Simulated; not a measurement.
Results at the PBE0-D4/def2-TZVP geometry: HOMO–LUMO gap (PBE0/def2-TZVPP) 7.75 eV; ideal-gas entropy at 298 K and 1 bar (rigid rotor, harmonic PBE0-D4/def2-TZVP) 365 J/(mol·K); HOMO energy (B3LYP/def2-TZVPP) -7.26 eV.

Each molecule was computed in one conformer, which needn't be the lowest.

Question: Which molecule gave them?
A. `CO[SiH2]OC`
B. `CO[SiH2]CO`
C. `F[CH]1C=[CH][GeH2]1`
D. `[F][GeH2][C]1=CC1`

Answer: B. The others give `CO[SiH2]OC`: 9.18, 365, -8.01; `[F][GeH2][C]1=CC1`: 6.90, 344, -7.32; `F[CH]1C=[CH][GeH2]1`: 7.23, 318, -7.53.

B3LYP here is the variant with VWN-RPA as its local correlation; programs differ in this.

Wall times of runs on species here: PBE0-D4/def2-TZVP vibrational analysis (4 runs), 2.6 to 3.6 min each. They ran on 4 threads of various Arm Neoverse and Intel Xeon processors (where recorded). Some shared hosts; development build.
